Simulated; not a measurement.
Rb, doublet (all electrons, no relativity).

Here is a job for the program.
Input:
```yaml
crystal:
  periodic: [false, false, false]
  atoms:
    - {symbol: Rb, position_ang: [0.00000000, 0.00000000, 0.00000000]}
basis:
  gaussian:
    orbitals: STO-3G
hamiltonian:
  xc: pbe
magnetization: {spin_polarized: true, initial_magnetization: 1}
```

What does this run give for the total energy, number of basis functions, <S^2>?


```yaml
total_energy: -2908.559923 Ha
number_of_basis_functions: 22
"<S^2>": 0.750
```
